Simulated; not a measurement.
```yaml
crystal:
  periodic: [false, false, false]
  atoms:
    - {symbol: B, position_ang: [0.132242, 0.676931, 0.803674]}
    - {symbol: B, position_ang: [0.669058, -0.811543, -0.123963]}
    - {symbol: B, position_ang: [-0.775178, -0.726667, 0.717357]}
    - {symbol: B, position_ang: [-0.775989, 0.158326, -0.703126]}
    - {symbol: C, position_ang: [0.697731, 0.654073, -0.645689]}
    - {symbol: H, position_ang: [0.331552, 1.492794, 1.672616]}
    - {symbol: H, position_ang: [1.479114, -1.688764, -0.310303]}
    - {symbol: H, position_ang: [1.354422, 1.269565, -1.253359]}
    - {symbol: H, position_ang: [-1.503135, -1.408988, 1.390952]}
    - {symbol: H, position_ang: [-1.609819, 0.384263, -1.548169]}
basis:
  gaussian: {orbitals: "6-31G*", final_grid: {core_spheres: 5, valence_spheres: 4, degree: 11}}
total_charge: -1
hamiltonian: {xc: {name: rPW86-PBE}}
output: {forces: true}
```

```sh
$ dft run in.yaml --threads 2 --pin off --events-out ev --progress --plain --max-ram 4352MiB
```

Shortened log:

```
Functional definition: rPW86-PBE
947 factors; their error is unknown
mean field evaluation 1: about -3830.5938 eV, gradient 3.3e1 eV
mean field evaluation 2: about -3827.4749 eV, gradient 4.7e1 eV
mean field evaluation 4: about -3833.9948 eV, gradient 2.1e0 eV
mean field evaluation 8: about -3833.9055 eV, gradient 5.6e-1 eV
mean field evaluation 16: about -3833.9062 eV, gradient 3.2e-5 eV
mean field -3833.90616165 eV, -140.8934527259 hartree, gradient 2.1e-5 eV, S^2 0.000000; 0 other end points of the search recorded, 0 dependent functions left out
reference -3833.90620943 eV, -140.8934544816 hartree; 16, 16 occupied and 69, 69 virtual orbitals, 947 factors
Total energy: -3833.90620943 eV, -140.8934544816 hartree
Atom 0 at     0.132242     0.676931     0.803674 Å, force    -0.199930    -0.155367     0.238434 eV/Å
Atom 1 at     0.669058    -0.811543    -0.123963 Å, force    -0.182798     0.113771     0.149757 eV/Å
Atom 2 at    -0.775178    -0.726667     0.717357 Å, force    -0.009228    -0.045214    -0.053011 eV/Å
Atom 3 at    -0.775989     0.158326    -0.703126 Å, force     0.064094    -0.052414     0.249286 eV/Å
Atom 4 at     0.697731     0.654073    -0.645689 Å, force     0.236047     0.042094    -0.517909 eV/Å
Atom 5 at     0.331552     1.492794     1.672616 Å, force     0.025607     0.043099     0.008327 eV/Å
Atom 6 at     1.479114    -1.688764    -0.310303 Å, force     0.015032    -0.008238    -0.007549 eV/Å
Atom 7 at     1.354422     1.269565    -1.253359 Å, force     0.066752     0.078151    -0.035769 eV/Å
Atom 8 at    -1.503135    -1.408988     1.390952 Å, force    -0.008893    -0.022334    -0.015148 eV/Å
Atom 9 at    -1.609819     0.384263    -1.548169 Å, force    -0.006681     0.006452    -0.016416 eV/Å
Dipole moment:     0.271347     0.254575    -0.250777 e Å
```

Run time 0.9 s (2 threads of Intel Xeon Platinum 8259CL on a shared host).

The 6-31G sets use Cartesian d functions. The highest occupied level of an anion often lies above zero with these methods, and sets without diffuse functions describe the outer electron poorly.

The dipole of an ion depends on the origin.
